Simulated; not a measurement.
C4H14I2P2Pt⁺, that is trans-PtI2(PMe2H)2 with one electron fewer, relaxed as a doublet with UKS r2SCAN-D4/def2-SVP, starting from the r2SCAN-D4/def2-SVP geometry of the neutral singlet. Force threshold 0.03 eV/Å.

In the def2 sets I, Pt take a core potential; there is no spin–orbit coupling. The name describes the singlet; other states may take another shape.

Start:

```csv
atom,x (Å),y (Å),z (Å)
Pt1,0.024,0.023,0.010
I2,1.822,-1.664,-0.987
P3,-0.065,1.098,-2.036
C4,1.502,1.844,-2.606
C5,-0.653,0.075,-3.431
H6,-0.959,2.201,-2.066
H7,1.850,2.567,-1.853
H8,1.369,2.354,-3.573
H9,2.254,1.046,-2.699
H10,0.030,-0.780,-3.548
H11,-1.657,-0.309,-3.196
H12,-0.690,0.661,-4.363
I13,-1.797,1.690,0.998
P14,0.102,-1.064,2.051
C15,0.569,-0.042,3.493
C16,-1.447,-1.904,2.532
H17,1.053,-2.117,2.103
H18,1.556,0.407,3.310
H19,0.604,-0.650,4.411
H20,-0.169,0.767,3.601
H21,-2.245,-1.149,2.596
H22,-1.716,-2.632,1.753
H23,-1.336,-2.421,3.498
```

```json
{"step": "1", "energy (eV)": "-42396.7509", "largest force component (eV/Å)": "1.201", "SCF passes": "22"}
{"step": "2", "energy (eV)": "-42396.8100", "largest force component (eV/Å)": "0.747", "SCF passes": "25"}
{"step": "3", "energy (eV)": "-42396.8527", "largest force component (eV/Å)": "0.066", "SCF passes": "26"}
{"step": "4", "energy (eV)": "-42396.8535", "largest force component (eV/Å)": "0.042", "SCF passes": "26"}
{"step": "5", "energy (eV)": "-42396.8539", "largest force component (eV/Å)": "0.014", "SCF passes": "25"}
```

Force components are those of the run's own axes.

End:

```xyz
23

Pt    0.020    0.018    0.008
I     1.786   -1.633   -0.938
P    -0.054    1.109   -2.092
C     1.518    1.860   -2.623
C    -0.652    0.071   -3.464
H    -0.957    2.199   -2.079
H     1.867    2.565   -1.854
H     1.375    2.398   -3.572
H     2.275    1.073   -2.756
H     0.041   -0.769   -3.618
H    -1.646   -0.328   -3.217
H    -0.718    0.668   -4.386
I    -1.767    1.652    0.946
P     0.084   -1.080    2.105
C     0.577   -0.039    3.516
C    -1.468   -1.914    2.562
H     1.041   -2.125    2.112
H     1.556    0.419    3.311
H     0.645   -0.652    4.427
H    -0.166    0.758    3.662
H    -2.269   -1.167    2.666
H    -1.748   -2.628    1.773
H    -1.342   -2.454    3.512
```

By distances, no bond broke or formed. The bond that changes most is Pt1–I2, from 2.66 to 2.60 Å (atoms count from 1).

No frequencies were taken in this run, so the end may be a saddle point.

Run time 47 s (6 threads of Intel Xeon on a shared host).
